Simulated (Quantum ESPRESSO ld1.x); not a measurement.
Input file for ld1.x (Quantum ESPRESSO 7.5):

```
 &input
    zed=98.0,
    iswitch=1,
    rel=2,
    dft='SLA-VWN',
    config='[Rn] 5f10 7s1',
    rel_dist='average',
    verbosity='high',
    lsmall=.true.,
    prefix='ld1',
    max_out_wfc=37,
    file_charge='ld1.rho',
 /
```

Command: `OMP_NUM_THREADS=1 ld1.x < ld1.in > ld1.out`

It prints (banner and zero overlaps left out):

```
     Program LD1 v.7.5 starts

     --------------------------- All-electron run ----------------------------

     dirac relativistic calculation

     atomic number is 98.00
     dft =SLA-VWN   lsd =0 sic =0 latt =0  beta=0.20 tr2=1.0E-14
     Exchange-correlation= SLA-VWN
                           (   1   2   0   0   0   0   0)
     mesh =2149 r(mesh) =  99.38811 a.u. xmin = -8.00 dx = 0.00800
     1 Ry =  13.60569312 eV, c = 137.03599908

     n l j   nl                  e(Ry)          e(Ha)          e(eV)
     Spin orbit split results
     1 0 0.5 1S 1( 2.00)   -9948.939330375   -4974.469665188-135362.2154284
     2 0 0.5 2S 1( 2.00)   -1904.424997237    -952.212498618 -25911.0220882
     2 1 0.5 2P 1( 2.00)   -1839.580234034    -919.790117017 -25028.7641394
     2 1 1.5 2P 1( 4.00)   -1452.400170332    -726.200085166 -19760.9110093
     3 0 0.5 3S 1( 2.00)    -490.504994194    -245.252497097  -6673.6604263
     3 1 0.5 3P 1( 2.00)    -461.130032350    -230.565016175  -6273.9937099
     3 1 1.5 3P 1( 4.00)    -370.435647113    -185.217823556  -5040.0337364
     4 0 0.5 4S 1( 2.00)    -129.698209646     -64.849104823  -1764.6340390
     4 1 0.5 4P 1( 2.00)    -116.253331747     -58.126665874  -1581.7071563
     4 1 1.5 4P 1( 4.00)     -91.842205984     -45.921102992  -1249.5768704
     3 2 1.5 3D 1( 4.00)    -325.281446627    -162.640723313  -4425.6795414
     3 2 2.5 3D 1( 6.00)    -307.604818898    -153.802409449  -4185.1767691
     5 0 0.5 5S 1( 2.00)     -29.930877642     -14.965438821   -407.2303361
     5 1 0.5 5P 1( 2.00)     -24.462798184     -12.231399092   -332.8333250
     5 1 1.5 5P 1( 4.00)     -18.218324543      -9.109162271   -247.8729329
     4 2 1.5 4D 1( 4.00)     -70.874574455     -35.437287228   -964.2977103
     4 2 2.5 4D 1( 6.00)     -66.500338278     -33.250169139   -904.7831952
     6 0 0.5 6S 1( 2.00)      -4.628593731      -2.314296866    -62.9752259
     5 2 1.5 5D 1( 4.00)     -10.294131284      -5.147065642   -140.0587912
     5 2 2.5 5D 1( 6.00)      -9.368635284      -4.684317642   -127.4667767
     4 3 2.5 4F 1( 6.00)     -38.846921929     -19.423460964   -528.5392985
     4 3 3.5 4F 1( 8.00)     -37.647831919     -18.823915960   -512.2248478
     6 1 0.5 6P 1( 2.00)      -3.025348275      -1.512674137    -41.1619602
     6 1 1.5 6P 1( 4.00)      -2.067665036      -1.033832518    -28.1320160
     5 3 2.5 5F 1( 4.29)      -0.860083007      -0.430041504    -11.7020255
     5 3 3.5 5F 1( 5.71)      -0.740795526      -0.370397763    -10.0790366
     7 0 0.5 7S 1( 1.00)      -0.710904040      -0.355452020     -9.6723422
     Averaged results
     1 0     1S 1( 2.00)   -9948.939330375   -4974.469665188-135362.2154284
     2 0     2S 1( 2.00)   -1904.424997237    -952.212498618 -25911.0220882
     2 1     2P 1( 6.00)   -1581.460191566    -790.730095783 -21516.8620527
     3 0     3S 1( 2.00)    -490.504994194    -245.252497097  -6673.6604263
     3 1     3P 1( 6.00)    -400.667108858    -200.333554429  -5451.3537276
     4 0     4S 1( 2.00)    -129.698209646     -64.849104823  -1764.6340390
     4 1     4P 1( 6.00)     -99.979247905     -49.989623953  -1360.2869657
     3 2     3D 1(10.00)    -314.675469990    -157.337734995  -4281.3778780
     5 0     5S 1( 2.00)     -29.930877642     -14.965438821   -407.2303361
     5 1     5P 1( 6.00)     -20.299815757     -10.149907878   -276.1930636
     4 2     4D 1(10.00)     -68.250032749     -34.125016375   -928.5890012
     6 0     6S 1( 2.00)      -4.628593731      -2.314296866    -62.9752259
     5 2     5D 1(10.00)      -9.738833684      -4.869416842   -132.5035825
     4 3     4F 1(14.00)     -38.161727637     -19.080863819   -519.2167553
     6 1     6P 1( 6.00)      -2.386892782      -1.193446391    -32.4753307
     5 3     5F 1(10.00)      -0.791918732      -0.395959366    -10.7746032
     7 0     7S 1( 1.00)      -0.710904040      -0.355452020     -9.6723422

     final scf error:  1.8E-15 reached in  33 iterations

     Etot =  -66185.441943 Ry,  -33092.720971 Ha, -900498.812283 eV

     Ekin =   84515.532929 Ry,   42257.766465 Ha, 1149892.405163 eV
     Encl = -174068.820208 Ry,  -87034.410104 Ha,-2368326.950031 eV
     Eh   =   24414.529872 Ry,   12207.264936 Ha,  332176.601175 eV
     Exc  =   -1046.684536 Ry,    -523.342268 Ha,  -14240.868591 eV
```

Run on one thread of a shared host, so times are rough (Intel(R) Xeon(R) Processor @ 2.60GHz): 0.81 s of CPU time, 1.1 s wall, 33 iterations on 2149 mesh points.
